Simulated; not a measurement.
Starting geometry of a relaxation: Al2Cl4, start arrangement: two intended bridges, planar ring.

```xyz
6

Al     0.0000     0.0000    -1.6725
Al     0.0000     0.0000     1.6725
Cl     0.0000     0.0000    -3.9025
Cl     0.0000     0.0000     3.9025
Cl     1.7330     0.0000     0.0000
Cl    -1.7330     0.0000     0.0000
```
Charge 0, spin multiplicity 1.

Calculation: PBE0-D3(BJ)/def2-TZVP, restricted.

After 6 energy evaluations the energy has fallen by 9.40 kcal/mol and the network of the start is kept, and the end is planar, 6 bonds (2 Al with 3 neighbours, 2 Cl with 1 neighbour, 2 Cl with 2 neighbours). The end point (D2h): saddle of order 5, 326i, 166i, 81i, 62i, 62i cm⁻¹. The lowest imaginary mode moves mainly the bridging Cl5 and Cl6, along the Al···Al axis and against the other four atoms. The symmetry of the start probably held the run here.
Pushed off the saddle, the structure relaxes by a further 56.8 kcal/mol and now it ends as separated AlCl3 + AlCl (closest contact Al2···Cl5 4.2 Å), SMILES [Al][Cl].[Cl][Al]([Cl])[Cl]. No longer counted as bonds: Al2–Cl5 (2.39 → 4.20 Å), Al2–Cl6 (2.39 → 4.20 Å). The end point (C2v): not converged to a minimum (a soft mode at 23i cm⁻¹ is left).

Final geometry:
```xyz
6

Al     0.0000     0.0000    -1.9541
Al     0.0000     0.0000     2.8682
Cl     0.0000     0.0000    -4.0220
Cl     0.0000     0.0000     5.0181
Cl     1.7950     0.0000    -0.9240
Cl    -1.7950     0.0000    -0.9240
```

Another start of this set ends 21.8 kcal/mol lower at this level ([Cl][Al]([Cl])[Al]([Cl])[Cl]; D2d). At the end point: Distances between the pieces and their soft modes are only loosely converged. Bonds are judged by distance (1.2 times the sum of covalent radii, 1.32 for bridging hydrogen, 1.5 where pieces are held stiffly; atoms across a flat four-ring of two O, N, S or halogen bridges, and doubly bridged s-block atoms, are not joined).
